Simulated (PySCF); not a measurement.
Compound: Ag(CO)Br, CAgBrO (singlet state).
SMILES: `[O+]#[C-]->[Ag][Br]`

Method: PySCF, PBE0-D3(BJ)/def2-SVP geometry optimisation, gas phase, def2 core potentials past Kr.

Masses are those of the commonest isotopes; rigid-rotor values at the optimised geometry. 

(1) What are the moment of inertia and the rotational constant?

(2) List the first levels of a rigid rotor in a Σ state.

(3) Where do the first rotational lines fall?

## Answers

(1) I = 595.900 u·Å², B = 505379 MHz·u·Å²/I = 848.1 MHz (0.0283 cm⁻¹, or 0.041 K as hB/k).

(2) E(J) = BJ(J+1): J = 1: 0.057, J = 2: 0.170, J = 3: 0.339, J = 4: 0.566, J = 5: 0.849, J = 6: 1.188 cm⁻¹.

(3) The dipole is 5.66 D; J+1 ← J lies at 2B(J+1): 1 ← 0 at 1.70 GHz, 2 ← 1 at 3.39 GHz, 3 ← 2 at 5.09 GHz, 4 ← 3 at 6.78 GHz, 5 ← 4 at 8.48 GHz, 6 ← 5 at 10.18 GHz.

Not checked by PBE0-D3(BJ)/def2-SVP frequencies. Zero-point vibration and centrifugal distortion are left out.

The PBE0-D3(BJ)/def2-SVP geometry optimisation behind this (4 atoms in its input) took 38 s on one thread of Arm Neoverse V2, with a peak memory of 0.36 GiB. The host was shared with other jobs, which can slow a run.
